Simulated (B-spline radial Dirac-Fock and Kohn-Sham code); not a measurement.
**Energy-loss ionisation edge M2 of Rf**

System: the free rutherfordium atom, configuration [Rn] 5f14 6d2 7s2 (predicted ground configuration). These are calculated numbers from an atomic code on a B-spline grid; the model is the first Born approximation with generalised oscillator strengths from a Dirac-Hartree-Slater potential (longitudinal and transverse terms; continuum final states only, so no white lines or fine structure). The edge is taken at 7738.1 eV (orbital energy of the model).

Edge shape dσ/dE in barn per eV:

```
E − edge (eV)  80 kV, 20 mrad  120 kV, 50 mrad  200 kV, 20 mrad
            1         0.00139          0.00850          0.00363
            3         0.00141          0.00864          0.00368
            6         0.00145          0.00895          0.00378
           10         0.00154          0.00953          0.00395
           15         0.00164           0.0102          0.00414
           20         0.00169           0.0106          0.00423
           30         0.00172           0.0109          0.00425
           40         0.00172           0.0109          0.00422
           50         0.00172           0.0110          0.00421
           65         0.00172           0.0110          0.00420
           80         0.00171           0.0110          0.00419
          100         0.00170           0.0109          0.00415
          125         0.00168           0.0108          0.00410
          150         0.00166           0.0107          0.00406
          200         0.00162           0.0104          0.00397
          250         0.00158           0.0102          0.00388
          300         0.00154          0.00999          0.00380
```

For the first setting the maximum lies 65 eV above the edge. The intensity 300 eV above the edge is 89 % of the maximum.
